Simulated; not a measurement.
Correlation energies from several functionals, in hartree. Species: Ag [Kr] 4d10 5s1; Rn [Rn]; N [He] 2s2 2p3; Fr4+ [Hg] 6p3; Pd5+ [Kr] 4d5. Method: non-relativistic Kohn-Sham, PBE, spin-polarised, spherical densities, point nucleus; computed with a radial shooting solver on a logarithmic mesh with Libxc functionals. Every spin shell is full or empty, so the densities are truly spherical. Functionals are evaluated on that one density, not self-consistently.

functional       Ag       Rn         N     Fr4+     Pd5+
PW92        -4.4414  -8.9914  -0.42616  -8.8839  -4.0131
VWN5        -4.4611  -9.0269  -0.42858  -8.9199  -4.0315
Wigner      -2.4918  -4.6459  -0.26713  -4.4537  -2.1204
PBEsol      -2.8002  -5.9524  -0.21466  -5.8445  -2.4746
P86         -2.8016  -5.9824  -0.19573  -5.8721  -2.4721
PW91        -2.6706  -5.7063  -0.19689  -5.6107  -2.3680
OP (B88)    -2.2945  -4.5787  -0.19313  -4.4850  -2.0258
B95         -2.9952  -6.6063  -0.19051  -6.5364  -2.6758
Tao-Mo      -2.3864  -5.2043  -0.15232  -5.1125  -2.1000

Cost: 5 timed runs behind this took 0.24 to 0.71 s of wall time each (median 0.49 s), on one thread (processor not recorded).
